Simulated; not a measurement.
Values are calculated unless marked as measured or tabulated.
Q: Species: the fermium ion Fm53+. Configuration: [Kr] 4d10 4f1 (the NIST ground configuration). Level of theory: scalar-relativistic Kohn-Sham, SCAN, spin-polarised, spherical densities, finite nucleus; open shells are filled with parallel spins first (spin-orbit coupling, left out, can overturn this in heavy ions); meta-GGA in the generalised Kohn-Sham scheme; Fermi nuclear charge, rms radius 5.89 fm (estimated from 0.836 A^(1/3) + 0.57 fm) (a radial shooting solver on a logarithmic mesh with Libxc functionals). Some entries of the table are withheld. Estimate them.

orbital,occ.,eigenvalue (eV),<1/r> (bohr^-1),<r> (bohr)
1s down,1,-145367.4,143.8,0.01200
1s up,1,-145367.4,143.8,0.01200
2s up,1,-30275.79,33.98,0.05029
2s down,1,-30275.63,33.98,0.05029
2p up,3,-24853.27,26.92,0.04810
2p down,3,-24853.12,26.92,0.04810
3s up,1,-9794.300,12.50,0.1293
3s down,1,-9791.762,12.50,0.1292
3p up,3,-8303.343,10.56,0.1351
3p down,3,-8300.395,10.56,0.1350
3d up,5,-7187.550,9.669,(1)
3d down,5,-7185.155,9.672,(2)
4s up,1,-4296.306,5.807,0.2650
4s down,1,-4292.580,5.803,0.2651
4p up,3,(3),5.088,0.2828
4p down,3,(4),5.084,0.2829
4d up,5,-3326.217,4.686,0.2835
4d down,5,-3322.728,4.682,0.2837
4f up,1,-2936.899,4.405,(5)

A: 
(1) 3d up <r> (bohr): 0.1233
(2) 3d down <r> (bohr): 0.1233
(3) 4p up eigenvalue (eV): -3768.890
(4) 4p down eigenvalue (eV): -3765.578
(5) 4f up <r> (bohr): 0.2608

Timing: the calculation behind this took 0.2 s (wall time) on one thread (processor not recorded).
